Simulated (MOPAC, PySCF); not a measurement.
C10H7Cl, SMILES `Clc1ccc2cccccc1-2`, neutral singlet in the gas phase. 

Cartesian coordinates (Å):
```xyz
18

Cl    -1.9177     3.1576     0.1000
C     -1.6818     1.4571     0.0021
C     -2.7047     0.5032    -0.1167
C     -2.1317    -0.7728    -0.1682
C     -0.7339    -0.6437    -0.0825
C      0.1837    -1.6867    -0.0998
C      1.5780    -1.6344    -0.0194
C      2.4025    -0.5151     0.0992
C      2.0719     0.8411     0.1694
C      0.8073     1.4274     0.1377
C     -0.4337     0.8119     0.0290
H     -3.7682     0.7379    -0.1601
H     -2.6702    -1.7154    -0.2594
H     -0.2529    -2.6875    -0.1893
H      2.0911    -2.5993    -0.0540
H      3.4745    -0.7331     0.1442
H      2.9143     1.5319     0.2610
H      0.7716     2.5199     0.2070
```
Charge 0, multiplicity 1.

All levels are single points at this geometry (PBE0-D3(BJ)/def2-SVP); Pople sets use spherical d functions. Orbital energies aren't observables, and empty levels follow the basis.

B3LYP-D3(BJ)/def2-TZVP in PySCF gives gap (eV) = 3.09.

Question: Estimate the gap (eV) from each of these levels: M06-2X/def2-TZVP in PySCF; PBE-D3(BJ)/def2-TZVP in PySCF; B3LYP/3-21G in PySCF; B3LYP/6-31G* in PySCF; BP86/6-31G* in PySCF; SVWN5/6-31G* in PySCF; HF/3-21G in PySCF; PM3 in MOPAC.

Answer: 
```csv
level,gap (eV)
M06-2X/def2-TZVP in PySCF,5.00
PBE-D3(BJ)/def2-TZVP in PySCF,1.87
B3LYP/3-21G in PySCF,3.22
B3LYP/6-31G* in PySCF,3.17
BP86/6-31G* in PySCF,1.93
SVWN5/6-31G* in PySCF,1.90
HF/3-21G in PySCF,8.33
PM3 in MOPAC,6.67
```
